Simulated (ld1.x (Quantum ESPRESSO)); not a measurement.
# Logarithmic derivatives: Fr, TM

```
Element                 : Fr
Generator               : ld1.x (Quantum ESPRESSO) 7.5
Type                    : norm-conserving Troullier–Martins (Kleinman–Bylander form)
Functional              : BLYP
Relativity              : fully relativistic
Frozen core             : [Xe] 4f14 5d10
Valence charge          : 9
Reference configuration : 6s2 6p6 6d0 7s0 7p0 (charge +1)
Partial waves           : 6p (bound): rc 2.50 bohr; 6d (bound, empty): rc 3.50 bohr; 6s (bound): rc 1.95 bohr
Local potential         : the s channel
Core correction         : a·sin(br)/r model core inside 1.60 bohr
```

Open shells are filled in proportion to 2j + 1 (rel_dist='average').

The phase is arctan(r·u′/u) with u = r·R(r), unwrapped; energies in Ry, scanned from -4 to 5 Ry. A pole is an energy at which the radial function vanishes at the test radius. The pseudo phase is shifted by a multiple of π to meet the all-electron one at the reference energy, and phase errors are pseudo minus all-electron; the curves can meet again beyond the range given. Levels narrower than the energy grid can be missing from the lists of poles.

**Question.** For each channel, where are the poles, and over which energies does the pseudopotential scatter like the atom?

**Answer.**

```json
{"channel": "s", "radius (bohr)": "3.82", "reference energy (Ry)": "-2.45", "poles, all-electron": "-2.42, 1.17", "poles, pseudo": "-2.42, 1.08", "unbroken range about the reference energy with phases within 0.05 rad": "below -0.4", "phase error 1 Ry above the reference energy (rad)": "-0.001"}
{"channel": "p1/2", "radius (bohr)": "3.82", "reference energy (Ry)": "-1.51", "poles, all-electron": "-1.43, 1.93", "poles, pseudo": "-1.43, 1.84", "unbroken range about the reference energy with phases within 0.05 rad": "below 0.1", "phase error 1 Ry above the reference energy (rad)": "-0.003"}
{"channel": "p3/2", "radius (bohr)": "3.82", "reference energy (Ry)": "-1.17", "poles, all-electron": "-1.01, 2.43", "poles, pseudo": "-1.01, 2.25", "unbroken range about the reference energy with phases within 0.05 rad": "below 0.3", "phase error 1 Ry above the reference energy (rad)": "-0.005"}
{"channel": "d3/2", "radius (bohr)": "3.82", "reference energy (Ry)": "-0.31", "poles, all-electron": "0.40, 4.04", "poles, pseudo": "0.39, 3.52", "unbroken range about the reference energy with phases within 0.05 rad": "below 1.3", "phase error 1 Ry above the reference energy (rad)": "-0.007"}
{"channel": "d5/2", "radius (bohr)": "3.82", "reference energy (Ry)": "-0.29", "poles, all-electron": "0.47, 4.17", "poles, pseudo": "0.46, 3.54", "unbroken range about the reference energy with phases within 0.05 rad": "below 1.3", "phase error 1 Ry above the reference energy (rad)": "-0.008"}
```

Phases in the s channel:

```
E (Ry)  all-electron  pseudo
 -4.00         1.420   1.420
 -3.52         1.405   1.405
 -3.04         1.380   1.380
 -2.56         1.242   1.242
 -2.08        -1.765  -1.766
 -1.60        -1.831  -1.832
 -1.12        -1.937  -1.939
 -0.64        -2.257  -2.272
 -0.16        -3.781  -3.842
  0.32        -4.482  -4.501
  0.80        -4.647  -4.660
  1.28        -4.729  -4.743
  1.76        -4.792  -4.813
  2.24        -4.865  -4.909
  2.72        -4.997  -5.162
  3.20        -5.508  -6.802
  3.68        -7.254  -7.587
  4.16        -7.629  -7.732
  4.64        -7.736  -7.797
```

Run time: the run behind this needed 2.7 s of wall time on one thread (processor not recorded).
